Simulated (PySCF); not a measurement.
Electronic absorption of C9H12N2

C9H12N2.
Atom-mapped SMILES: `[CH:1]#[C:2][c:3]1[cH:4][c:5]([CH2:6][CH2:7][CH3:8])[n:9][n:10]1[CH3:11]` (hydrogens: H12 on C1; H13 on C4; H14, H15 on C6; H16, H17 on C7; H18, H19, H20 on C8; H21, H22, H23 on C11)

Computed with TDDFT CAM-B3LYP/def2-SVPD, vertical, gas phase, core orbitals frozen in the response in PySCF 2.14.0, density-fitted response routines. The structure is a single PBE0-D3(BJ)/def2-SVP conformer in the gas phase; no vibrational or solvent corrections. Torsions of this conformer, `[CH:1]#[C:2][c:3]1[cH:4][c:5]([CH2:6][CH2:7][CH3:8])[n:9][n:10]1[CH3:11]`: C4–C5–C6–C7 73°, C5–C6–C7–C8 64°.

Question: List the vertical singlet excitations with oscillator strengths and describe the spectrum.

Answer: 

| state | E (eV) | E (hartree) | f | \|μ\| (D) | main configurations (H = HOMO, L = LUMO) |
| --- | --- | --- | --- | --- | --- |
| S1 | 5.43 | 0.1996 | 0.253 | 3.51 | H→L (86%) |
| S2 | 5.70 | 0.2095 | 0.0004 | 0.13 | H→L+3 (50%), H→L+2 (14%), H-2→L (12%) |
| S3 | 5.81 | 0.2133 | 0.131 | 2.44 | H-1→L (91%) |
| S4 | 5.92 | 0.2174 | 0.0011 | 0.22 | H-2→L (72%), H→L+3 (10%) |
| S5 | 6.58 | 0.2418 | 0.0099 | 0.63 | H→L+1 (82%) |
| S6 | 6.72 | 0.2469 | 0.0036 | 0.38 | H-3→L (74%), H-2→L (9%) |
| S7 | 6.97 | 0.2562 | 0.022 | 0.91 | H-1→L+1 (80%) |
| S8 | 7.09 | 0.2607 | 0.044 | 1.28 | H-5→L (18%), H-2→L+3 (10%), H-4→L (9%) |
| S9 | 7.23 | 0.2657 | 0.012 | 0.65 | H-1→L+3 (61%), H-1→L+2 (28%) |
| S10 | 7.40 | 0.2719 | 0.271 | 3.11 | H→L+2 (43%), H→L+3 (15%) |

Triplets, Tamm–Dancoff:

```
state  E (eV)  λ (nm)   main configurations (H = HOMO, L = LUMO)
   T1    3.74   331.3                                  H→L (88%)
   T2    4.48   276.8                                H-1→L (88%)
   T3    5.24   236.8       H→L+3 (33%), H-2→L (30%), H→L+2 (9%)
   T4    5.38   230.6  H-2→L+3 (23%), H-3→L+3 (17%), H-5→L (12%)
```

The lowest singlet lies at 5.43 eV (228 nm, ultraviolet) and is strong; its leading configuration is HOMO→LUMO (86%). The strongest level in the table is S10 at 7.40 eV (168 nm, f = 0.271). It is the last of those listed, so stronger ones may follow. Löwdin shares by element: HOMO carbon 45% or more, nitrogen 22% or more (atoms not listed hold the other 32%); LUMO carbon 50% or more, nitrogen 13% or more (atoms not listed hold the other 38%). Orbital energies (eV): HOMO-3 -10.25, HOMO-2 -9.46, HOMO-1 -8.35, HOMO -7.96, LUMO 0.34, LUMO+1 1.27, LUMO+2 1.63. The oscillator strengths of these states sum to 0.747; summed over the whole spectrum of an exact calculation they would give the number of electrons, 80 (Thomas–Reiche–Kuhn). The listed states span 1.97 eV, and the widest gap between neighbours is 0.66 eV (S4 to S5). The window holds the lowest 10 singlets.

Run time: the TDDFT CAM-B3LYP/def2-SVPD run behind this (23 atoms in its input) took 1.9 min on 2 threads of Intel Xeon Platinum 8259CL, with a peak memory of 2 GiB. The host was shared, so the time is rough.
